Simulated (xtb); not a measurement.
xtb input (GFN2-xTB):

```bash
xtb mol.xyz --gfn 2 --sp --chrg 0 --uhf 1
```
mol.xyz:
```
7

C     -0.58948698     0.07484221    -0.49893396
C      0.83140566    -0.16547035    -0.19588443
Cl     1.03358835    -1.27116161     1.24227772
Cl     1.72363634     1.35556209     0.07352472
Cl    -1.36654689    -1.03321451    -1.54127038
Cl    -1.55295915     1.02081697     0.53079250
H      1.30727087    -0.68028146    -1.02160706
```

Output:

```
           -------------------------------------------------
          |                Calculation Setup                |
           -------------------------------------------------

           -------------------------------------------------
          |                 G F N 2 - x T B                 |
           -------------------------------------------------

        Reference                      10.1021/acs.jctc.8b01176
      * Hamiltonian:
        H0-scaling (s, p, d)           1.850000    2.230000    2.230000
        zeta-weighting                 0.500000
      * Dispersion:
        s8                             2.700000
        a1                             0.520000
        a2                             5.000000
        s9                             5.000000
      * Repulsion:
        kExp                           1.500000    1.000000
        rExp                           1.000000
      * Coulomb:
        alpha                          2.000000
        third order                    shell-resolved
        anisotropic                    true
        a3                             3.000000
        a5                             4.000000
        cn-shift                       1.200000
        cn-exp                         4.000000
        max-rad                        5.000000

          ...................................................
          :                      SETUP                      :
          :.................................................:
          :  # basis functions                  49          :
          :  # atomic orbitals                  45          :
          :  # shells                           17          :
          :  # electrons                        37          :
          :  max. iterations                   250          :
          :  Hamiltonian                  GFN2-xTB          :
          :  restarted?                      false          :
          :  GBSA solvation                  false          :
          :  PC potential                    false          :
          :  electronic temp.          300.0000000     K    :
          :  accuracy                    1.0000000          :
          :  -> integral cutoff          0.2500000E+02      :
          :  -> integral neglect         0.1000000E-07      :
          :  -> SCF convergence          0.1000000E-05 Eh   :
          :  -> wf. convergence          0.1000000E-03 e    :
          :  Broyden damping             0.4000000          :
          :  net charge                          0          :
          :  unpaired electrons                  1          :
          ...................................................

 iter      E             dE          RMSdq      gap      omega  full diag
   1    -22.9453148 -0.229453E+02  0.462E+00    3.38       0.0  T
   2    -22.9716479 -0.263331E-01  0.311E+00    3.68       1.0  T
   3    -22.9793600 -0.771218E-02  0.163E+00    3.62       1.0  T
   4    -22.9816478 -0.228776E-02  0.189E-01    3.78       1.0  T
   5    -22.9817897 -0.141866E-03  0.120E-01    3.71       1.0  T
   6    -22.9818098 -0.201751E-04  0.707E-02    3.70       1.0  T
   7    -22.9818180 -0.820128E-05  0.399E-02    3.69       1.0  T
   8    -22.9818238 -0.576923E-05  0.188E-02    3.69       2.0  T
   9    -22.9818250 -0.119386E-05  0.113E-02    3.69       3.3  T
  10    -22.9818255 -0.476545E-06  0.640E-03    3.69       5.9  T
  11    -22.9818256 -0.148213E-06  0.327E-03    3.68      11.6  T
  12    -22.9818257 -0.351959E-07  0.171E-03    3.68      22.1  T
  13    -22.9818257 -0.119118E-07  0.713E-04    3.68      53.0  T
  14    -22.9818257 -0.193503E-08  0.371E-04    3.68     101.8  T

   *** convergence criteria satisfied after 14 iterations ***

         #    Occupation            Energy/Eh            Energy/eV
      -------------------------------------------------------------
         1        2.0000           -1.0973056             -29.8592
       ...           ...                  ...                  ...
        13        2.0000           -0.4718196             -12.8389
        14        2.0000           -0.4628783             -12.5956
        15        2.0000           -0.4526906             -12.3183
        16        2.0000           -0.4517875             -12.2938
        17        2.0000           -0.4442100             -12.0876
        18        2.0000           -0.4412726             -12.0076
        19        1.0000           -0.3680262             -10.0145 (HOMO)
        20                         -0.2326109              -6.3297 (LUMO)
        21                         -0.2085316              -5.6744
        22                         -0.1739264              -4.7328
        23                         -0.1380445              -3.7564
        24                         -0.0456408              -1.2419
       ...                                ...                  ...
        45                          0.2432693               6.6197
      -------------------------------------------------------------
                  HL-Gap            0.1354153 Eh            3.6848 eV
             Fermi-level           -0.3524840 Eh           -9.5916 eV

 SCC (total)                   0 d,  0 h,  0 min,  0.016 sec
 SCC setup                      ...        0 min,  0.000 sec (  1.432%)
 Dispersion                     ...        0 min,  0.000 sec (  0.574%)
 classical contributions        ...        0 min,  0.000 sec (  0.200%)
 integral evaluation            ...        0 min,  0.003 sec ( 16.416%)
 iterations                     ...        0 min,  0.008 sec ( 54.417%)
 molecular gradient             ...        0 min,  0.004 sec ( 25.126%)
 printout                       ...        0 min,  0.000 sec (  1.670%)

         :::::::::::::::::::::::::::::::::::::::::::::::::::::
         ::                     SUMMARY                     ::
         :::::::::::::::::::::::::::::::::::::::::::::::::::::
         :: total energy             -22.924371387869 Eh    ::
         :: gradient norm              0.014778908712 Eh/a0 ::
         :: HOMO-LUMO gap              3.684837437063 eV    ::
         ::.................................................::
         :: SCC energy               -22.981820894833 Eh    ::
         :: -> isotropic ES            0.010652036001 Eh    ::
         :: -> anisotropic ES          0.001295093756 Eh    ::
         :: -> anisotropic XC          0.002764248830 Eh    ::
         :: -> dispersion             -0.008107958495 Eh    ::
         :: repulsion energy           0.057449506964 Eh    ::
         :: add. restraining           0.000000000000 Eh    ::
         :: total charge               0.000000000000 e     ::
         :::::::::::::::::::::::::::::::::::::::::::::::::::::

           -------------------------------------------------
          |                Property Printout                |
           -------------------------------------------------

    * Orbital Energies and Occupations

         #    Occupation            Energy/Eh            Energy/eV
      -------------------------------------------------------------
         1        2.0000           -1.0973056             -29.8592
       ...           ...                  ...                  ...
         7        2.0000           -0.5840292             -15.8922
         8        2.0000           -0.5671224             -15.4322
         9        2.0000           -0.5626043             -15.3092
        10        2.0000           -0.5334545             -14.5160
        11        2.0000           -0.5095021             -13.8643
        12        2.0000           -0.4736273             -12.8881
        13        2.0000           -0.4718196             -12.8389
        14        2.0000           -0.4628783             -12.5956
        15        2.0000           -0.4526906             -12.3183
        16        2.0000           -0.4517875             -12.2938
        17        2.0000           -0.4442100             -12.0876
        18        2.0000           -0.4412726             -12.0076
        19        1.0000           -0.3680262             -10.0145 (HOMO)
        20                         -0.2326109              -6.3297 (LUMO)
        21                         -0.2085316              -5.6744
        22                         -0.1739264              -4.7328
        23                         -0.1380445              -3.7564
        24                         -0.0456408              -1.2419
        25                         -0.0294589              -0.8016
        26                         -0.0288778              -0.7858
        27                         -0.0283813              -0.7723
        28                         -0.0272635              -0.7419
        29                         -0.0262348              -0.7139
        30                         -0.0260736              -0.7095
       ...                                ...                  ...
        45                          0.2432693               6.6197
      -------------------------------------------------------------
                  HL-Gap            0.1354153 Eh            3.6848 eV
             Fermi-level           -0.3524840 Eh           -9.5916 eV

     #   Z          covCN         q      C6AA      α(0)
     1   6 C        2.823     0.089    26.008     8.356
     2   6 C        3.724     0.122    18.692     6.174
     3  17 Cl       1.009    -0.140   103.545    15.568
     4  17 Cl       1.025    -0.116   102.792    15.511
     5  17 Cl       1.047    -0.044   100.549    15.341
     6  17 Cl       1.039    -0.020    99.834    15.286
     7   1 H        0.925     0.110     1.700     2.039

 Mol. C6AA /au·bohr⁶  :       2605.398000
 Mol. C8AA /au·bohr⁸  :      99633.261891
 Mol. α(0) /au        :         78.274929

Wiberg/Mayer (AO) data.
largest (>0.10) Wiberg bond orders for each atom

 ---------------------------------------------------------------------------
     #   Z sym  total        # sym  WBO       # sym  WBO       # sym  WBO
 ---------------------------------------------------------------------------
     1   6 C    3.495 --     6 Cl   1.171     5 Cl   1.136     2 C    1.092
     2   6 C    3.940 --     1 C    1.092     4 Cl   0.961     7 H    0.959
                             3 Cl   0.886
     3  17 Cl   1.055 --     2 C    0.886
     4  17 Cl   1.070 --     2 C    0.961
     5  17 Cl   1.300 --     1 C    1.136
     6  17 Cl   1.330 --     1 C    1.171
     7   1 H    0.988 --     2 C    0.959
 ---------------------------------------------------------------------------

Topologies differ in total number of bonds
Writing topology from bond orders to xtbtopo.mol

molecular dipole:
                 x           y           z       tot (Debye)
 q only:       -0.116      -0.081      -0.579
   full:       -0.200      -0.135      -0.389       1.164
molecular quadrupole (traceless):
                xx          xy          yy          xz          yz          zz
 q only:       -0.014      -1.260      -0.711      -2.197       1.102       0.725
  q+dip:        0.713      -1.959      -1.396      -2.425       1.659       0.683
   full:       -0.148      -1.390      -0.642      -2.229       1.528       0.790

           -------------------------------------------------
          | TOTAL ENERGY              -22.924371387869 Eh   |
          | GRADIENT NORM               0.014778908712 Eh/α |
          | HOMO-LUMO GAP               3.684837437063 eV   |
           -------------------------------------------------

------------------------------------------------------------------------
------------------------------------------------------------------------
 total:
 SCF:
Note: The following floating-point exceptions are signalling: IEEE_UNDERFLOW_FLAG IEEE_DENORMAL
normal termination of xtb
```
